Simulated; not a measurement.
Charge is removed step by step from the 2s down level of Mg, starting from [He] 2s(up 1, down 1) 2p6 3s2. All-electron calculation, scalar-relativistic Kohn-Sham, PBE, spin-polarised, spherical densities, finite nucleus; Fermi nuclear charge, rms radius 3.057 fm. Program: a radial shooting solver on a logarithmic mesh with Libxc functionals. At the starting occupation the eigenvalue is -79.845 eV. Estimate the energy to remove one whole electron from this level, the eigenvalue at the end, and how far E(n) bends from a straight line.

Answer. Delta-SCF 90.745 eV; final eigenvalue -102.12 eV; the deviation from the straight line is -2.789 eV at 0.5 electron removed, the largest on the grid computed. Slater's transition state (half an electron removed) gives 90.634 eV. Integrating minus the eigenvalue over the occupation (Janak's theorem) gives 90.750 eV. In this scalar-relativistic scheme the density is built from large components alone, so the theorem holds only approximately. The mean slope of the eigenvalue, de/dn, is 22.3 eV per electron.

Time and hardware: 9 timed runs behind this took 0.09 to 0.13 s of wall time each (median 0.11 s), on one thread (processor not recorded).
